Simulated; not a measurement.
Compare A (`B[CH2][Zn][CH3]`) with its isomer B (`BC[CH2][ZnH]`).

Isolated molecules relaxed with PBE0-D4/def2-TZVP; ΔE leaves out vibrations. CCSD(T)/CBS is the MP2 limit (def2-TZVPP, def2-QZVPP) plus CCSD(T) − MP2 in def2-TZVPP, frozen cores. Functionals use def2-TZVPP. B3LYP here is the variant with VWN-RPA as its local correlation; programs differ in this. Scalar relativity is left out up to krypton. Each species was taken in one conformer, which may not be the lowest.

Task: Which is lower in electronic energy at CCSD(T)/CBS, and by how much? (Estimate.)

Result: Computed: A, by 105.7 kJ/mol.

Task: Give E(B) − E(A) in kJ/mol with B3LYP-D4, CCSD(T)/def2-TZVPP, MP2/def2-TZVPP, r2SCAN-D4, CCSD/def2-TZVPP, B2PLYP, PBE-D4. (Estimate.)

Result: the program gave: B3LYP-D4 98.7, CCSD(T)/def2-TZVPP 104.2, MP2/def2-TZVPP 110.9, r2SCAN-D4 104.6, CCSD/def2-TZVPP 101.0, B2PLYP 105.3, PBE-D4 102.5. None reverses the order clearly.

Largest T1 diagnostic: 0.014.

In def2-TZVPP, CCSD(T) changes the Hartree–Fock value by +15.6 kJ/mol (the triples alone add +3.2 kJ/mol) and MP2 by +22.3 kJ/mol. The D4 term adds −4.4 kJ/mol with B3LYP and −2.3 kJ/mol with PBE0; it sums over pairs of atoms, weighted by their polarisabilities, and B3LYP, whose exchange is more repulsive, gets the larger term.

Wall times of runs on species here (11 atoms): PBE-D4/def2-TZVPP single point (2 runs), 2.2 to 2.5 s each; PBE0-D4/def2-TZVPP single point (2 runs), 2.3 to 2.7 s each; B3LYP-D4/def2-TZVPP single point (2 runs), 4.3 to 5.5 s each; PBE0-D4/def2-TZVP relaxation (2 runs), 17 to 39 s each. They ran on 4 threads of AMD EPYC 7B13 or Intel Xeon Platinum 8488C. The hosts were shared, and the program was a development build.
